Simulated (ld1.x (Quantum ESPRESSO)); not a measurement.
# Tm (Z = 69): PAW pseudisation with LDA (PZ), scalar-relativistic reference atom.

ld1.x (Quantum ESPRESSO) 7.5 input, shortened:

```
&input
   title='Tm', zed=69., rel=1, dft='PZ', iswitch=3,
   config='[Xe] 4f13 5d0.5 6s1.5 6p0'
 /
 &inputp
   pseudotype=3, lpaw=.true., tm=.true., lloc=-1, rcloc=1.50,
   nlcc=.true., new_core_ps=.true.,
   which_augfun='BESSEL', rmatch_augfun=0.65
 /
8
6S  1  0   1.50   0.00  2.65  3.20  0.0
6S  1  0   0.00   0.05  2.65  3.20  0.0
6P  2  1   0.00   0.00  3.00  3.20  0.0
6P  2  1   0.00   1.70  3.00  3.20  0.0
5D  3  2   0.50   0.00  2.65  3.45  0.0
5D  3  2   0.00   1.45  2.65  3.45  0.0
4F  4  3  13.00   0.00  0.60  0.75  0.0
4F  4  3   0.00   0.40  0.60  0.75  0.0
 &test
   configts(1)='4f13 5d0.5 6s1.5 6p0'
 /
```

All-electron outer shells of the reference configuration (LDA (PZ), scalar-relativistic, ld1.x):

```csv
shell,level (eV),outermost node (bohr),outermost maximum (bohr)
5s,-53.21,0.59,1.10
5p,-26.75,0.64,1.26
6s,-3.99,1.49,3.29
4f,-3.02,–,0.49
6p,-1.21,1.84,4.79
5d,-0.87,0.72,2.18
```

Task: Does the generator finish with these settings?

Result: No. ld1.x (Quantum ESPRESSO) 7.5 stopped with "new_paw_hamiltonian: negative rho": the pseudo-density turned negative during the self-consistent test, most likely because a state had been found with a wrong node count and its wave set to zero before. Before that it printed "Warning: n=1, l=0 expected 0 nodes, found 1".

Time and hardware: the run behind this lasted 0.72 s of wall time on one thread (processor not recorded).
